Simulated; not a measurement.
`C[SiH](O)S[SiH3]` and `N[SiH](O)S[SiH3]` differ in one atom or group.

PBE0-D4/def2-TZVP geometries, multiplicity 1. Each molecule was computed in one conformer, which needn't be the lowest.

```csv
property,`C[SiH](O)S[SiH3]`
HOMO–LUMO gap (PBE0/def2-TZVPP) / eV,7.66
HOMO–LUMO gap (B3LYP/def2-TZVPP) / eV,7.19
size of the dipole moment (B3LYP/def2-TZVPP) / D,1.25
LUMO energy (ωB97M-V/def2-TZVPP) / eV,1.80
"ideal-gas entropy at 298 K and 1 bar (rigid rotor, harmonic PBE0-D4/def2-TZVP) / J/(mol·K)",394
zero-point energy (PBE0-D4/def2-TZVP) / kJ/mol,230.1
```

Q: What does the change do to each property? (Estimate.)

A: the program gave:
| property | `N[SiH](O)S[SiH3]` | shift |
| --- | --- | --- |
| HOMO–LUMO gap (PBE0/def2-TZVPP) / eV | 7.65 | -0.01 |
| HOMO–LUMO gap (B3LYP/def2-TZVPP) / eV | 7.16 | -0.03 |
| size of the dipole moment (B3LYP/def2-TZVPP) / D | 2.39 | 1.14 |
| LUMO energy (ωB97M-V/def2-TZVPP) / eV | 1.94 | 0.14 |
| ideal-gas entropy at 298 K and 1 bar (rigid rotor, harmonic PBE0-D4/def2-TZVP) / J/(mol·K) | 390 | -4 |
| zero-point energy (PBE0-D4/def2-TZVP) / kJ/mol | 202.9 | -27.2 |

The zero-point energy changes by -27.2 kJ/mol with -3 modes. Dipoles are sizes alone; their direction can turn. Modes under 60 cm⁻¹, often nearly free rotors, make the harmonic entropy too high.

Positive LUMOs are unbound, so they and the gaps depend on the basis.

B3LYP here is the variant with VWN-RPA as its local correlation; programs differ in this.

Wall times of runs on species here (12 to 13 atoms): PBE0-D4/def2-TZVPP single point (2 runs), 2.5 to 3.9 s each; B97M-V/def2-TZVPP single point (2 runs), 5.5 to 10 s each; wB97M-V/def2-TZVPP single point (2 runs), 8 to 14 s each; PBE0-D4/def2-TZVP relaxation (2 runs), 32 to 78 s each; PBE0-D4/def2-TZVP vibrational analysis (2 runs), 2.1 to 2.8 min each. They ran on 4 threads of Arm Neoverse V2 or Intel Xeon 6975P-C. The hosts were shared, and the program was a development build.
